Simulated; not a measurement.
A barrier at the coupled-cluster level

Start structure (BSiH$_{5}$OF$_{2}$, singlet), relaxed at PBE0-D4/def2-TZVP:

B1  (-0.311, -0.731, -0.129)
Si2  (1.189, 0.469, -0.814)
F3  (-1.412, -0.913, -0.897)
F4  (-0.002, -1.789, 0.657)
H5  (-2.034, 0.431, 0.951)
O6  (-1.105, 0.349, 1.200)
H7  (0.645, 1.744, -1.363)
H8  (2.140, 0.812, 0.280)
H9  (1.962, -0.200, -1.898)
H10  (-1.073, -0.170, 2.013)
(Å)

The step: BSiH₃F₂ ([F][B]([F])[SiH3]) + H₂O → BHOF₂ ([OH][B]([F])[F]) + SiH₄; bonds formed: B1–O6, Si2–H5; bonds broken: B1–Si2, H5–O6. Program: an electronic-structure code. Basis: def2-TZVPP and def2-QZVPP. Cores are frozen in the correlated methods. Extrapolation: Hartree–Fock as exp(−7.88 √X), correlation as X^−2.97. Energies below are by CCSD(T) at an estimated basis limit (MP2 extrapolated from triple and quadruple zeta, plus CCSD(T) − MP2 in triple zeta).

Task: What are the electronic barrier and the energy of the step, from the start structure to the end structure? (To be estimated.)

Result: Computed: Barrier 1.294 eV; step energy -1.373 eV (downhill); reverse barrier, their difference, 2.667 eV. Barrier and step energy count from the start structure, the reverse barrier from the end structure.

The saddle point: One imaginary mode of 1347i cm⁻¹.
```tsv
pair	start (Å)	saddle (Å)	end (Å)
B1–O6	1.89	1.55	1.34
Si2–H5	3.67	1.93	1.49
B1–Si2	2.04	2.29	3.71
H5–O6	0.97	1.20	3.17
```

Zero-point energy (harmonic, PBE0-D4): ZPE is 1.601 eV at the start and 1.500 eV at the saddle, so the barrier goes from 1.294 to 1.192 eV.

No T1 diagnostic of these runs exceeds 0.013.

Labels in which every atom is bracketed show which atoms are joined, not bond orders.

For scale, one of the runs: CCSD(T)/def2-TZVPP, 236 basis functions, launched by `dft run in.yaml --threads 4 --pin off --events-out ev --progress --plain --max-ram 9574MiB`. Hardware: 4 CPU threads of an Arm Neoverse V2, shared host. Wall time 2.2 min; peak host memory 4.6 GiB.
